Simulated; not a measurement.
`C[N](C)[Cd][Cl]` + H–F → `C[N](C)[Cd][F]` + HCl at 400 K and 1 bar (ligand exchange at a Cd–Cl bond).

Program: an electronic-structure code. Geometries: PBE0-D4/def2-TZVP. ΔE: electronic, gas phase. CCSD(T)/CBS is the MP2 limit (def2-TZVPP, def2-QZVPP) plus CCSD(T) − MP2 in def2-TZVPP, frozen cores. This one scheme is used for every species. Elements past krypton have def2 core potentials. For Cd outer-core shells are correlated without core-valence functions, which leaves a few kJ/mol of doubt a bond. Each species was taken in one conformer, which may not be the lowest.

| species | CCSD(T)/CBS energy (Eh) | H − E (kJ/mol) | S (J/(mol·K)) |
| --- | --- | --- | --- |
| `C[N](C)[Cd][Cl]` | -761.93209 | 249.6 | 405.9 |
| H–F | -100.39570 | 36.5 | 182.2 |
| `C[N](C)[Cd][F]` | -401.91318 | 250.4 | 392.6 |
| HCl | -460.38127 | 29.6 | 195.4 |

H − E and S are ideal-gas, rigid-rotor, harmonic terms from PBE0-D4/def2-TZVP, for one conformer and one mirror image of each species. 1 Eh = 2625.50 kJ/mol, R = 8.31446 J/(mol·K).

Problem. By hand: ΔE, ΔH, ΔS and ΔG.

Solution. ΔE = (-401.91318) + (-460.38127) − (-761.93209) − (-100.39570) = 0.03334 Eh = 87.5 kJ/mol. Δ(H − E) = 250.4 + 29.6 − 249.6 − 36.5 = -6.1, so ΔH = 81.4 kJ/mol. ΔS = 392.6 + 195.4 − 405.9 − 182.2 = -0.1 J/(mol·K). ΔG = 81.4 − 400 × (-0.1)/1000 = 81.4 kJ/mol.

Problem. By hand: the equilibrium constant, and the temperature at which ΔG would vanish if ΔH and ΔS stayed fixed.

Solution. log₁₀ K = −ΔG/(RT ln 10) = -10.6. ΔH and −TΔS have one sign here, so there is no such temperature. One of them is within its doubt of zero, so this could turn.

The number of gas molecules stays the same, so ΔS is small and ΔH decides. A doubt of 5 kJ/mol in ΔE shifts log₁₀ K by 0.7 here. Other conformers and mirror images would add mixing entropy, several J/(mol·K) or more a flexible species. These are equilibria of isolated gas molecules and say nothing of rates. Largest T1 diagnostic: 0.016 (customary marks: 0.02 for closed shells, 0.045 for open ones).

Wall-clock times of runs on species here (2 to 11 atoms): CCSD(T)/def2-QZVPP single point (2 runs), 0.75 to 0.95 s each on 2 threads; PBE0-D4/def2-TZVP relaxation (4 runs), 0.65 to 22 s each on 2 to 4 threads; MP2/def2-QZVPP single point (2 runs), 21 to 24 s each on 4 threads; CCSD(T)/def2-TZVPP single point (4 runs), 0.25 s to 8.8 min each on 2 to 4 threads. They ran on Arm Neoverse V2 or Intel Xeon Platinum 8488C (where recorded). Some hosts were shared, so the times are rough. The program was a development build.
